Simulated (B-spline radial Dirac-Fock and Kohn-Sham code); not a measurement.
Z = 98 (californium), transition energy 102 keV. Model: a Dirac-Hartree-Slater potential of the neutral atom with a Latter tail (no hole, which puts coefficients of high multipoles low close above an edge), finite nucleus with surface currents. Program: an atomic code on a B-spline grid. The K shell is not open to conversion at this energy. Subshells that would emit electrons below 1 keV are left out.

Question: A pure transition shows α(L) = 0.107, L1/L2 = 1.37 and L1/L3 = 1.72. What is its multipolarity?
A. M2
B. E1
C. E3
D. M4
E. M3
F. M1
G. E4
H. E2

Answer: B. For comparison, α(L), L1/L2, L1/L3 are E2 15.0, 0.0586, 0.0974; E3 343, 0.0501, 0.100; E4 4360, 0.0443, 0.0934; M1 6.15, 7.28, 229; M2 87.6, 8.88, 3.73; M3 1440, 7.44, 0.523; M4 20700, 6.18, 0.193.

Values without a named source are computed, but for edge energies of neutral atoms, which are taken from tables.
